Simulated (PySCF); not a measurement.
Members of one series of related molecules.

All values: B3LYP/def2-SVPD (PySCF) at GFN2-xTB geometries, gas phase, one conformer each. Core orbitals are frozen in the response; Δα² is half the sum of the squared differences of the principal polarisabilities.

Question: Rank by HOMO energy, lowest first.
A. `C=C(F)[Si]1(F)[SiH2]O[SiH2]1`
B. `C=C(F)[Si]1(O)[SiH2]O[SiH2]1`
C. `FC(=C)[SiH]1[SiH2]O[SiH2]1`

Answer: A (-7.36 eV), C (-7.20 eV), B (-7.05 eV).

Question: Rank by mean static polarisability, lowest first.
A. `C=C(F)[SiH]1[SiH2]O[SiH2]1`
B. `C(F)([Si]1(O)[SiH2]O[SiH2]1)=C`
C. `C=C(F)[Si]1(C)[SiH2]O[SiH2]1`
D. `C=C(F)[Si]1(F)[SiH2]O[SiH2]1`

Answer: D (16.14 Å³), A (16.56 Å³), B (16.81 Å³), C (18.32 Å³).

Question: Rank by dipole moment, highest first.
A. `[CH2:1]=[C:2]([F:3])[Si:4]1([CH3:5])[SiH2:6][O:7][SiH2:8]1` with C1–C2–Si4–C5 0°
B. `[CH2:1]=[C:2]([F:3])[SiH:4]1[SiH2:5][O:6][SiH2:7]1` with C1–C2–Si4–Si5 137°
C. `[CH2:1]=[C:2]([F:3])[Si:4]1([F:5])[SiH2:6][O:7][SiH2:8]1` with C1–C2–Si4–F5 0°
D. `[CH2:1]=[C:2]([F:3])[Si:4]1([OH:5])[SiH2:6][O:7][SiH2:8]1` with C1–C2–Si4–O5 0°, C2–Si4–O5–H 180°

Answer: A (3.04 D), D (2.51 D), B (2.20 D), C (0.87 D).

All values together:

| SMILES | change | formula | μ (D) | HOMO (eV) | LUMO (eV) | α (Å³) | Δα (Å³) | electrons | α per electron (Å³) |
| --- | --- | --- | --- | --- | --- | --- | --- | --- | --- |
| C=C(F)[SiH]1[SiH2]O[SiH2]1 | parent | C2H7FOSi3 | 2.20 | -7.20 | -1.32 | 16.56 | 6.01 | 78 | 0.212 |
| C=C(F)[Si]1(F)[SiH2]O[SiH2]1 | H on Si replaced by F | C2H6F2OSi3 | 0.87 | -7.36 | -1.68 | 16.14 | 5.96 | 86 | 0.188 |
| C=C(F)[Si]1(C)[SiH2]O[SiH2]1 | H on Si replaced by CH3 | C3H9FOSi3 | 3.04 | -7.07 | -1.22 | 18.32 | 5.29 | 86 | 0.213 |
| C=C(F)[Si]1(O)[SiH2]O[SiH2]1 | H on Si replaced by OH | C2H7FO2Si3 | 2.51 | -7.05 | -1.43 | 16.81 | 5.39 | 86 | 0.195 |

Conformers: `[CH2:1]=[C:2]([F:3])[SiH:4]1[SiH2:5][O:6][SiH2:7]1` with C1–C2–Si4–Si5 137°; `[CH2:1]=[C:2]([F:3])[Si:4]1([F:5])[SiH2:6][O:7][SiH2:8]1` with C1–C2–Si4–F5 0°; `[CH2:1]=[C:2]([F:3])[Si:4]1([CH3:5])[SiH2:6][O:7][SiH2:8]1` with C1–C2–Si4–C5 0°; `[CH2:1]=[C:2]([F:3])[Si:4]1([OH:5])[SiH2:6][O:7][SiH2:8]1` with C1–C2–Si4–O5 0°, C2–Si4–O5–H 180°.

Give the shifts from the parent, `C=C(F)[SiH]1[SiH2]O[SiH2]1`.

```json
{"SMILES": "C=C(F)[Si]1(F)[SiH2]O[SiH2]1", "change in μ (D)": "-1.33", "change in HOMO (eV)": "-0.16", "change in LUMO (eV)": "-0.36", "change in mean α (Å³)": "-0.42"}
{"SMILES": "C=C(F)[Si]1(C)[SiH2]O[SiH2]1", "change in μ (D)": "+0.84", "change in HOMO (eV)": "+0.13", "change in LUMO (eV)": "+0.10", "change in mean α (Å³)": "+1.76"}
{"SMILES": "C=C(F)[Si]1(O)[SiH2]O[SiH2]1", "change in μ (D)": "+0.31", "change in HOMO (eV)": "+0.15", "change in LUMO (eV)": "-0.11", "change in mean α (Å³)": "+0.25"}
```

Run times: 4 timed runs behind this (TDDFT B3LYP/def2-SVPD; inputs of 14 to 17 atoms) needed 49 s to 1.8 min of wall time each, on one thread of Arm Neoverse N1 or Arm Neoverse V1. The hosts were shared, so the times are rough.
